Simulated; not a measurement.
The cluster GeC6⁺. Total charge 1; doublet. Geometry PBE0-D4/def2-SVP.

```xyz
7

Ge    1.257    1.956    1.185
C    -0.469   -0.925    1.043
C     0.514    0.902   -0.296
C    -0.783   -1.289   -0.203
C    -0.710   -0.997   -1.479
C     0.228    0.255    0.969
C    -0.037    0.099   -1.220
```

At HF/STO-3G the charge 1 doublet is spin-contaminated (final ⟨S²⟩ up to 2.23, 0.75 for a pure state). The structure comes from a short search, and lower isomers may exist.

Q: Estimate the α-spin orbital energies around the gap (eV) with HF/STO-3G, PBE-D4/def2-SVP, PBE-D4/def2-TZVP, PBE0-D4/def2-TZVP, BHLYP-D4/def2-TZVP.

A: 
| orbital | HF/STO-3G | PBE-D4/def2-SVP | PBE-D4/def2-TZVP | PBE0-D4/def2-TZVP | BHLYP-D4/def2-TZVP |
| --- | --- | --- | --- | --- | --- |
| HOMO−5 | -19.14 | -15.17 | -15.10 | -16.38 | -17.51 |
| HOMO−4 | -17.32 | -13.51 | -13.43 | -14.76 | -15.98 |
| HOMO−3 | -16.49 | -13.51 | -13.39 | -14.38 | -15.36 |
| HOMO−2 | -15.48 | -13.08 | -12.95 | -14.21 | -15.11 |
| HOMO−1 | -15.18 | -12.95 | -12.89 | -14.10 | -15.02 |
| HOMO | -12.84 | -12.10 | -12.06 | -13.10 | -13.98 |
| LUMO | -1.89 | -9.53 | -9.49 | -8.60 | -7.50 |
| LUMO+1 | -1.45 | -9.08 | -9.03 | -8.20 | -7.26 |
| LUMO+2 | 1.59 | -7.82 | -7.75 | -6.74 | -5.57 |
| LUMO+3 | 2.50 | -7.40 | -7.32 | -6.32 | -5.16 |
| LUMO+4 | 2.83 | -6.50 | -6.44 | -5.42 | -4.41 |
| LUMO+5 | 3.29 | -6.36 | -6.38 | -5.40 | -4.28 |
| β HOMO | -12.95 | -12.54 | -12.46 | -13.37 | -14.18 |
| β LUMO | -2.33 | -10.68 | -10.61 | -9.55 | -8.50 |

Run times: 5 timed runs behind this (inputs of 7 atoms) took 0.4 to 20 s of wall time each (median 5 s), on 4 threads of Arm Neoverse V1. For example: PBE-D4/def2-SVP single point, 2 s; PBE-D4/def2-TZVP single point, 5 s; PBE0-D4/def2-TZVP single point, 9.5 s; BHLYP-D4/def2-TZVP single point, 20 s. The times give a sense of scale, and aren't a controlled comparison. The hosts were shared with other jobs. The program was a development build.
